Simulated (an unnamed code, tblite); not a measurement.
Cost and result up the ladder for RuCO tetrabenzoporphyrin (C₃₇H₂₀N₄ORu) (63 atoms). The state is a singlet with charge 0. Geometry: PBE-D4/def2-SVP.

Cartesian coordinates in Å:
```
C 2.149 -3.092 -5.569
C 0.774 -3.357 -5.773
C -0.188 -2.913 -4.859
C 0.246 -2.191 -3.733
C 1.624 -1.925 -3.529
C 2.587 -2.377 -4.448
C 1.716 -1.173 -2.287
C 2.904 -0.716 -1.720
C 3.046 -0.021 -0.522
N 2.012 0.356 0.315
C 2.561 1.022 1.396
C 1.845 1.559 2.463
C 0.466 1.514 2.653
N -0.445 0.934 1.791
C -1.708 1.096 2.331
C -2.896 0.646 1.761
C -3.038 -0.056 0.566
N -2.006 -0.418 -0.280
C -2.552 -1.100 -1.352
C -1.837 -1.630 -2.423
C -0.457 -1.593 -2.609
N 0.452 -0.995 -1.755
C -3.995 -1.193 -1.189
C -5.010 -1.777 -1.967
C -6.331 -1.684 -1.511
C -6.638 -1.024 -0.298
C -5.630 -0.444 0.482
C -4.303 -0.532 0.027
C -1.610 1.800 3.601
C -2.569 2.207 4.545
C -2.127 2.883 5.689
C -0.752 3.148 5.892
C 0.207 2.742 4.956
C -0.232 2.066 3.805
C 4.009 1.069 1.260
C 5.029 1.607 2.064
C 6.353 1.476 1.630
C 6.660 0.816 0.416
C 5.648 0.275 -0.386
C 4.316 0.407 0.044
H 2.883 -3.454 -6.305
H 0.460 -3.922 -6.664
H -1.255 -3.125 -5.025
H 3.659 -2.176 -4.298
H 3.828 -0.940 -2.271
H 2.432 2.061 3.245
H -3.819 0.857 2.319
H -2.423 -2.145 -3.197
H -4.781 -2.293 -2.912
H -7.144 -2.130 -2.103
H -7.685 -0.966 0.035
H -5.879 0.066 1.425
H -3.640 2.004 4.396
H -2.857 3.214 6.442
H -0.434 3.681 6.801
H 1.274 2.952 5.124
H 4.800 2.121 3.010
H 7.170 1.892 2.239
H 7.711 0.729 0.100
H 5.897 -0.237 -1.328
Ru -0.011 0.105 -0.060
C -0.178 1.640 -0.936
O -0.288 2.652 -1.515
```

The unnamed code on 5 threads of AMD EPYC 7R13 on a shared host and a share (37 GiB) of an NVIDIA H100 80GB HBM3. Times are rough, summed over both states, and most runs start from the orbitals of an earlier one. No level here is sound enough to serve as a yardstick. The other state is a triplet at its own geometry.

In the def2 sets Ru takes a core potential; there is no spin–orbit coupling. The xTB rows come from tblite. Single mean-field runs in def2-SVP are fitted with def2-universal-jkfit. HOMO above LUMO, or a gap near zero within one spin, warns that the state may not be the lowest or that an electron is smeared out.

Run but left out: HF/def2-SVP, MP2/def2-SVP (singlet: restricted singlet, unstable towards broken spin symmetry); B2PLYP/def2-SVP (singlet: restricted singlet, unstable in another Hartree–Fock run and untested here).

xTB has no spin-polarisation term.

| level | functions | wall time | triplet − singlet (eV) | remarks |
| --- | --- | --- | --- | --- |
| GFN1-xTB | 217 | – | 1.54 | – |
| GFN2-xTB | 197 | – | 1.54 | – |
| PBE-D4/def2-SVP | 719 | 40 s | 1.65 | gap within one spin near zero (triplet), restricted SCF unstable in HF (singlet) |
| PBE0-D4/def2-SVP | 719 | 42 s | 1.67 | restricted SCF unstable in HF (singlet) |
| r2SCAN-D4/def2-SVP (with forces) | 719 | 46 s | 1.62 | restricted SCF unstable in HF (singlet) |
| CAM-B3LYP-D4/def2-SVP | 719 | 54 s | 1.57 | restricted SCF unstable in HF (singlet) |
